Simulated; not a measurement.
Correlation energies from several functionals, in hartree. Species: Hg+ [Xe] 4f14 5d10 6s1; Hf4+ [Xe] 4f14; In2+ [Kr] 4d10 5s1; Pb2+ [Hg]. Method: non-relativistic Kohn-Sham, r2SCAN, spin-polarised, spherical densities, point nucleus; meta-GGA in the generalised Kohn-Sham scheme; computed with a radial shooting solver on a logarithmic mesh with Libxc functionals. Every spin shell is full or empty, so the densities are truly spherical. Functionals are evaluated on that one density, not self-consistently.

functional	Hg+	Hf4+	In2+	Pb2+
PW92	-8.2795	-7.1735	-4.5666	-8.4613
VWN5	-8.3135	-7.2036	-4.5870	-8.4956
PZ	-8.2856	-7.1778	-4.5641	-8.4688
Wigner	-4.2699	-3.7063	-2.5103	-4.3464
PBE	-4.8803	-4.1614	-2.5426	-4.9820
PW91	-5.2340	-4.4760	-2.7482	-5.3451
AM05	-7.8043	-6.7464	-4.2558	-7.9783
OP (B88)	-4.2311	-3.6664	-2.3508	-4.3138
revTPSS	-4.9168	-4.1952	-2.5716	-5.0210
r2SCAN	-4.9204	-4.2192	-2.5425	-5.0235
B95	-6.0464	-5.1877	-3.0997	-6.1949
Tao-Mo	-4.7714	-4.0651	-2.4564	-4.8731

Timing: 4 timed runs behind this took 0.19 to 0.27 s of wall time each, on one thread (processor not recorded).
